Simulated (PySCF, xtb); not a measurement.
B(H)3(HNMe2) (C2H10BN), SMILES B.CNC (of its parts, which are bonded in the computed structure), neutral, multiplicity 1.

Harmonic wavenumbers (cm⁻¹) from GFN2-xTB (xtb) at its own minimum, in rising order: 184, 232, 243, 316, 352, 422, 622, 880, 894, 977, 1010, 1051, 1061, 1159, 1184, 1209, 1230, 1257, 1266, 1360, 1409, 1419, 1464, 1472, 1480, 1491, 2430, 2442, 2463, 2954, 2957, 3034, 3037, 3051, 3052, 3350.

What does PBE-D3(BJ)/def2-SVP in PySCF give at its own minimum? (An estimate is asked for; the answer gives what the named calculation found.)

186, 247, 255, 336, 362, 412, 664, 844, 881, 924, 1001, 1031, 1094, 1108, 1117, 1131, 1157, 1200, 1236, 1365, 1377, 1394, 1415, 1419, 1421, 1434, 2351, 2430, 2434, 2975, 2979, 3081, 3082, 3114, 3114, 3402. Paired by order, the mean absolute difference is 37 cm⁻¹ and the zero-point energies are 77.8 and 77.2 kcal/mol.
